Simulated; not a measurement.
One start relaxed at several levels (unnamed code in 6-31G; correlated levels with the program's default frozen cores; HF unrestricted, PBE unrestricted, MP2 restricted, CCSD(T) restricted, FCI restricted): [BeCl]+, multiplicity 1.

```xyz
2

Be    -0.4549    -0.5021    -0.4674
Cl     0.4549     0.5021     0.4674
```
Charge +1, spin multiplicity 1.

FCI started from a stationary point reached with frozen-core CCSD(T)/6-31G. Bonds are judged by distance (1.2 times the sum of covalent radii, 1.32 for bridging hydrogen, 1.5 where pieces are held stiffly; atoms across a flat four-ring of two O, N, S or halogen bridges, and doubly bridged s-block atoms, are not joined).

```json
[
 {"level": "HF", "first stationary point": "minimum", "lowering from it (kcal/mol)": "0.0", "final structure": "same bonds", "point group": "C∞v", "Be–Cl bonds (Å)": "1.769", "lowest mode (cm⁻¹)": "960", "rough cost (core-s, shared machine)": "4"},
 {"level": "PBE", "first stationary point": "minimum", "lowering from it (kcal/mol)": "0.0", "final structure": "same bonds", "point group": "C∞v", "Be–Cl bonds (Å)": "1.773", "lowest mode (cm⁻¹)": "932", "rough cost (core-s, shared machine)": "6"},
 {"level": "MP2", "first stationary point": "minimum", "lowering from it (kcal/mol)": "0.0", "final structure": "same bonds", "point group": "C∞v", "Be–Cl bonds (Å)": "1.778", "lowest mode (cm⁻¹)": "940", "rough cost (core-s, shared machine)": "4"},
 {"level": "CCSD(T)", "first stationary point": "minimum", "lowering from it (kcal/mol)": "0.0", "final structure": "same bonds", "point group": "C∞v", "Be–Cl bonds (Å)": "1.784", "lowest mode (cm⁻¹)": "923", "rough cost (core-s, shared machine)": "7"},
 {"level": "FCI", "first stationary point": "minimum", "lowering from it (kcal/mol)": "0.0", "final structure": "same bonds", "point group": "C∞v", "Be–Cl bonds (Å)": "1.785", "lowest mode (cm⁻¹)": "920", "rough cost (core-s, shared machine)": "1000 (from a pre-relaxed start)"}
]
```

No other multiplicity that converged ends lower.
HF, PBE: At the end point <S²> = 0.00.
MP2, CCSD(T), FCI: Frozen core orbitals: 5, fewer than the noble-gas cores hold.
CCSD(T): The T1 diagnostic is 0.024, a warning sign for a single-reference method.
FCI: Full CI is exact only within this basis and frozen core, and gives the lowest state of the symmetry of its starting determinant.
